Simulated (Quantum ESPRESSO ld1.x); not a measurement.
Input (ld1.x (Quantum ESPRESSO 7.5)):

```
 &input
    atom='Pb',
    iswitch=1,
    rel=1,
    dft='PBE',
    config='[Hg]',
    verbosity='high',
    prefix='ld1',
    max_out_wfc=37,
    file_charge='ld1.rho',
 /
```

Command: `OMP_NUM_THREADS=1 ld1.x < ld1.in > ld1.out`

It prints:

```
     Program LD1 v.7.5 starts

     --------------------------- All-electron run ----------------------------

     scalar relativistic calculation

     atomic number is 82.00
     dft =PBE   lsd =0 sic =0 latt =0  beta=0.20 tr2=1.0E-14
     Exchange-correlation= PBE
                           (   1   4   3   4   0   0   0)
     mesh =2127 r(mesh) =  99.61181 a.u. xmin = -8.00 dx = 0.00800
     1 Ry =  13.60569312 eV, c = 137.03599908

     n l     nl                  e(Ry)          e(Ha)          e(eV)
     1 0     1S 1( 2.00)   -6479.312307470   -3239.656153735 -88155.5349035
     2 0     2S 1( 2.00)   -1159.894700454    -579.947350227 -15781.1713494
     2 1     2P 1( 6.00)    -994.882624925    -497.441312463 -13536.0676881
     3 0     3S 1( 2.00)    -279.374462315    -139.687231157  -3801.0832007
     3 1     3P 1( 6.00)    -232.071742072    -116.035871036  -3157.4969051
     4 0     4S 1( 2.00)     -64.208376889     -32.104188445   -873.5994719
     4 1     4P 1( 6.00)     -48.710357083     -24.355178541   -662.7381704
     3 2     3D 1(10.00)    -183.885117169     -91.942558584  -2501.8844741
     5 0     5S 1( 2.00)     -11.828424870      -5.914212435   -160.9339189
     5 1     5P 1( 6.00)      -7.541877083      -3.770938542   -102.6124652
     4 2     4D 1(10.00)     -30.788235794     -15.394117897   -418.8952880
     6 0     6S 1( 2.00)      -2.017008191      -1.008504096    -27.4427945
     5 2     5D 1(10.00)      -2.781669071      -1.390834536    -37.8465358
     4 3     4F 1(14.00)     -11.002118190      -5.501059095   -149.6914438

     final scf error:  1.2E-15 reached in  26 iterations

     Etot =  -41762.349715 Ry,  -20881.174857 Ha, -568205.714316 eV

     Ekin =   47220.869232 Ry,   23610.434616 Ha,  642472.655772 eV
     Encl = -104191.047065 Ry,  -52095.523533 Ha,-1417591.412535 eV
     Eh   =   15979.753549 Ry,    7989.876774 Ha,  217415.622967 eV
     Exc  =    -771.925430 Ry,    -385.962715 Ha,  -10502.580521 eV

     normalization and overlap integrals

     s(1S/1S) =  1.000000  <r> =   0.0160  <r2> =    0.0004  r(max) =   0.0098
     s(1S/2S) = -0.040859
     s(1S/3S) = -0.017924
     s(1S/4S) = -0.008913
     s(1S/5S) = -0.004095
     s(1S/6S) = -0.001499
     s(2S/2S) =  1.000000  <r> =   0.0676  <r2> =    0.0054  r(max) =   0.0571
     s(2S/3S) = -0.011590
     s(2S/4S) = -0.005489
     s(2S/5S) = -0.002495
     s(2S/6S) = -0.000912
     s(2P/2P) =  1.000000  <r> =   0.0614  <r2> =    0.0046  r(max) =   0.0475
     s(2P/3P) = -0.008991
     s(2P/4P) = -0.004041
     s(2P/5P) = -0.001704
     s(3S/3S) =  1.000000  <r> =   0.1745  <r2> =    0.0348  r(max) =   0.1616
     s(3S/4S) = -0.004022
     s(3S/5S) = -0.001764
     s(3S/6S) = -0.000641
     s(3P/3P) =  1.000000  <r> =   0.1765  <r2> =    0.0361  r(max) =   0.1616
     s(3P/4P) = -0.003360
     s(3P/5P) = -0.001368
     s(4S/4S) =  1.000000  <r> =   0.3842  <r2> =    0.1665  r(max) =   0.3625
     s(4S/5S) = -0.001252
     s(4S/6S) = -0.000446
     s(4P/4P) =  1.000000  <r> =   0.4100  <r2> =    0.1909  r(max) =   0.3834
     s(4P/5P) = -0.000988
     s(3D/3D) =  1.000000  <r> =   0.1599  <r2> =    0.0299  r(max) =   0.1312
     s(3D/4D) = -0.002460
     s(3D/5D) = -0.000787
     s(5S/5S) =  1.000000  <r> =   0.8535  <r2> =    0.8161  r(max) =   0.7876
     s(5S/6S) = -0.000267
     s(5P/5P) =  1.000000  <r> =   0.9769  <r2> =    1.0764  r(max) =   0.8810
     s(4D/4D) =  1.000000  <r> =   0.4310  <r2> =    0.2143  r(max) =   0.3896
     s(4D/5D) = -0.000626
     s(6S/6S) =  1.000000  <r> =   2.1756  <r2> =    5.3141  r(max) =   1.9142
     s(5D/5D) =  1.000000  <r> =   1.2921  <r2> =    1.9357  r(max) =   1.0675
     s(4F/4F) =  1.000000  <r> =   0.4538  <r2> =    0.2467  r(max) =   0.3511

     ------------------------ End of All-electron run ------------------------
```

Run on one thread of a shared host, so times are rough (Intel(R) Xeon(R) Processor @ 2.60GHz): 0.59 s of CPU time, 1.4 s wall, 26 iterations on 2127 mesh points.
